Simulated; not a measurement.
Ionisation ladder of lutetium, from Lu44+ to Lu65+. Each ion is in the ground configuration listed by NIST, and IE = E(next ion) - E(this ion). Calculated with a radial shooting solver on a logarithmic mesh with Libxc functionals: Dirac Kohn-Sham, relativistic LDA (MacDonald-Vosko exchange, VWN5 correlation), spin-unpolarised, spherical densities, finite nucleus; open shells fill j = l - 1/2 first; Fermi nuclear charge, rms radius 5.37 fm.

| species | configuration | E (hartree) | IE, Delta-SCF (eV) | -e(HOMO) (eV) | HOMO | <r> HOMO (bohr) | IE, NIST (eV) | kind | error (eV) |
|---|---|---|---|---|---|---|---|---|---|
| Lu44+ | [Ar] 3d9 | -13174.9203 | 3708.9 | 3647.9 | 3d5/2 | 0.187 | 3706 | theory | +2.9 |
| Lu45+ | [Ar] 3d8 | -13038.6196 | 3831.9 | 3770.2 | 3d5/2 | 0.185 | 3828 | theory | +3.9 |
| Lu46+ | [Ar] 3d7 | -12897.7992 | 3956.4 | 3893.9 | 3d5/2 | 0.183 | 3960 | theory | -3.6 |
| Lu47+ | [Ar] 3d6 | -12752.4051 | 4082.3 | 4019.1 | 3d5/2 | 0.182 | 4086 | theory | -3.7 |
| Lu48+ | [Ar] 3d5 | -12602.3842 | 4209.6 | 4145.7 | 3d5/2 | 0.181 | 4211 | theory | -1.4 |
| Lu49+ | [Ar] 3d4 | -12447.6839 | 4402.1 | 4336.3 | 3d3/2 | 0.175 | 4403 | theory | -0.9 |
| Lu50+ | [Ar] 3d3 | -12285.9088 | 4534.8 | 4468.2 | 3d3/2 | 0.174 | 4532 | theory | +2.8 |
| Lu51+ | [Ar] 3d2 | -12119.2582 | 4668.9 | 4601.6 | 3d3/2 | 0.173 | 4673 | theory | -4.1 |
| Lu52+ | [Ar] 3d1 | -11947.6809 | 4804.3 | 4736.3 | 3d3/2 | 0.171 | 4803 | theory | +1.3 |
| Lu53+ | [Ar] | -11771.1268 | 5168.0 | 5109.3 | 3p3/2 | 0.198 | 5168 | theory | 0.0 |
| Lu54+ | [Ne] 3s2 3p5 | -11581.2046 | 5285.9 | 5226.9 | 3p3/2 | 0.197 | 5282 | theory | +3.9 |
| Lu55+ | [Ne] 3s2 3p4 | -11386.9526 | 5404.2 | 5345.0 | 3p3/2 | 0.196 | 5408 | theory | -3.8 |
| Lu56+ | [Ne] 3s2 3p3 | -11188.3518 | 5522.9 | 5463.5 | 3p3/2 | 0.195 | 5525 | theory | -2.1 |
| Lu57+ | [Ne] 3s2 3p2 | -10985.3880 | 5946.1 | 5883.0 | 3p1/2 | 0.183 | 5937 | theory | +9.1 |
| Lu58+ | [Ne] 3s2 3p1 | -10766.8717 | 6072.4 | 6009.3 | 3p1/2 | 0.182 | 6070 | theory | +2.4 |
| Lu59+ | [Ne] 3s2 | -10543.7160 | 6335.6 | 6277.6 | 3s1/2 | 0.193 | 6326 | theory | +9.6 |
| Lu60+ | [Ne] 3s1 | -10310.8876 | 6447.6 | 6393.0 | 3s1/2 | 0.192 | 6452 | theory | -4.4 |
| Lu61+ | [Ne] | -10073.9411 | 14221.8 | 14061.5 | 2p3/2 | 0.0736 | 14228 | theory | -6.2 |
| Lu62+ | [He] 2s2 2p5 | -9551.2985 | 14543.9 | 14382.5 | 2p3/2 | 0.0731 | 14542 | theory | +1.9 |
| Lu63+ | [He] 2s2 2p4 | -9016.8218 | 14867.7 | 14705.5 | 2p3/2 | 0.0726 | 14890 | theory | -22.3 |
| Lu64+ | [He] 2s2 2p3 | -8470.4437 | 15193.0 | 15030.1 | 2p3/2 | 0.0722 | 15211 | theory | -18.0 |
| Lu65+ | [He] 2s2 2p2 | -7912.1130 | 16749.8 | 16568.3 | 2p1/2 | 0.0648 | 16730 | theory | +19.8 |

Reference values: NIST Atomic Spectra Database (exp. = measured, semi-emp. = semi-empirical, theory = theoretical value adopted there). The ionisation energy per charge of the ion left behind rises most, in proportion, at Lu61+ ([Ne]), from 105.70 to 229.38 eV. Spin polarisation and multiplet splitting are left out, so open shells lie too high by an amount that depends on their filling.

Beside tabulated values, note that spin-unpolarised runs miss the spin-polarisation part of the exchange energy of open shells.

Timing: 23 timed runs behind this needed 0.03 to 0.07 s of wall time each (median 0.05 s), on one thread (processor not recorded).
